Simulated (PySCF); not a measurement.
## Different ions with NCH ligands: tetrahedral complexes compared

All values are computed with PySCF: state-averaged CASSCF of the d shell with SC-NEVPT2, spin-free X2C, triple-zeta basis on the metal and double-zeta on the ligands, mean-field spin-orbit coupling; model geometries with bond lengths from ionic radii.

```tsv
complex	point group	M–L / Å	L–M–L / °	solvent
[Cu(NCH)4]2+	Td	2.03	109	none
[Co(NCH)4]2+	Td	2.04	109	none
[Ti(NCH)4]2+	Td	2.16	109	none
[Mo(NCH)4]3+	Td	1.99	109	none
[V(NCH)4]2+	Td	2.09	109	none
[Cr(NCH)4]3+	Td	1.92	109	none
```

For [Mo(NCH)4]3+ the d shell alone is too small an active space: its values show what this model gives and aren't sound predictions.

Rank by the spin-orbit constant ζ, lowest first.
A. [Co(NCH)4]2+
B. [V(NCH)4]2+
C. [Cr(NCH)4]3+
D. [Mo(NCH)4]3+
E. [Ti(NCH)4]2+
F. [Cu(NCH)4]2+

E (106 cm⁻¹), B (157 cm⁻¹), C (243 cm⁻¹), A (512 cm⁻¹), D (567 cm⁻¹), F (804 cm⁻¹).

What are the ground states and moments?


```
     complex  shell  ground state (NEVPT2)  total orbital splitting (CASSCF fit) / cm⁻¹  μeff(300 K) / μB
[Cu(NCH)4]2+     d9                    2T2                                         2978              2.48
[Co(NCH)4]2+     d7                    4A2                                         3629              4.51
[Ti(NCH)4]2+     d2                    3A2                                         5538              2.86
[Mo(NCH)4]3+     d3                     2E                                        14058              1.77
 [V(NCH)4]2+     d3                    4T1                                         5554              3.71
[Cr(NCH)4]3+     d3                    4T1                                         8331              3.45
```

The tetrahedral shape is imposed. Real complexes may take another, with another ground state; d8 and d9 ions are often square planar.

Cost: 6 timed runs behind this (inputs of 13 atoms) took 9.2 to 28 s of wall time each (median 16 s), on one thread of various AMD EPYC, Arm Neoverse and Intel Xeon processors. The hosts were shared, so the times are rough.
